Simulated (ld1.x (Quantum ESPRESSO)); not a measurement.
# Ge (Z = 32): PAW pseudisation with PBEsol, scalar-relativistic reference atom.

ld1.x (Quantum ESPRESSO) 7.5 input, shortened:

```
&input
   title='Ge', zed=32., rel=1, dft='PBESOL', iswitch=3,
   config='[Ar] 3d10 4s1 4p3'
 /
 &inputp
   pseudotype=3, lpaw=.true., tm=.true., lloc=-1, rcloc=1.10,
   nlcc=.true., rcore=0.70,
   which_augfun='BESSEL', rmatch_augfun=0.90
 /
6
3S  1  0   2.00   0.00  0.85  0.90  0.0
4S  2  0   1.00   0.00  0.85  0.90  0.0
3P  2  1   6.00   0.00  0.90  1.00  0.0
4P  3  1   3.00   0.00  0.90  1.00  0.0
3D  3  2  10.00   0.00  0.95  1.20  0.0
3D  3  2   0.00  -0.45  0.95  1.20  0.0
 &test
   configts(1)='3s2 3p6 3d10 4s1 4p3'
 /
```

All-electron outer shells of the reference configuration (PBEsol, scalar-relativistic, ld1.x):

| shell | level (eV) | outermost node (bohr) | outermost maximum (bohr) |
| --- | --- | --- | --- |
| 2s | -1372.37 | 0.06 | 0.18 |
| 2p | -1199.82 | – | 0.14 |
| 3s | -169.91 | 0.26 | 0.54 |
| 3p | -117.22 | 0.23 | 0.54 |
| 3d | -31.05 | – | 0.50 |
| 4s | -12.70 | 0.77 | 1.73 |
| 4p | -4.59 | 0.82 | 2.16 |

What the tests gave:

```json
{
  "Largest excitation error": "-64 meV (all-electron minus pseudo) for 3s2 3p5 3d10 4s2 4p2, out of 7 test configurations",
  "Lowest eigenvalue of the overlap operator": "-5.72 (s channel); it is negative, so in a basis up to 400 Ry S is not positive definite and the file is unfit for use"
}
```

The ghost test of this file was not conclusive. Its overlap operator is not positive definite in a basis up to 400 Ry (lowest eigenvalue s -5.72), so the file is unfit for use: the generalised eigenproblem breaks down once the basis is large enough, and its test numbers describe a broken file.

Generation and tests took about 2.6 s on one core of a shared server CPU.
